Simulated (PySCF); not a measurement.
CH₅AlCl₂O, neutral, multiplicity 1. Atoms are numbered in the order given.

```xyz
10

Al     0.0806    -0.3701     0.0000
Cl     0.4314     0.7466    -1.7925
Cl     0.4314     0.7466     1.7925
C      0.3609    -2.2844     0.0000
H     -0.0775    -2.7610    -0.8925
H     -0.0775    -2.7610     0.8925
H      1.4386    -2.5198     0.0000
O     -1.8784     0.0080     0.0000
H     -2.0675     0.5558     0.7810
H     -2.0675     0.5558    -0.7810
```

Geometry: ωB97X-D3(BJ)/def2-SVP. The structure was generated by enumeration; whether it is a known compound was not checked.

Calculation: PBE/def2-TZVP run with PySCF.

Isolated molecule, no solvent.

The total energy is -1278.78751 hartree. The point group is Cs and the highest occupied level is -6.93 eV. The lowest empty level comes out as -1.31 eV and the orbital gap comes out as 5.62 eV. The dipole moment comes out as 3.84 D, the quadrupole, principal values (traceless, Buckingham form, about the centre of nuclear charge) is -8.25, -5.89, 14.14 D·Å and the mean static polarisability is 68.6 bohr³ (10.16 Å³). The polarisability, principal values comes out as 61.4, 71.3, 73.0 bohr³.
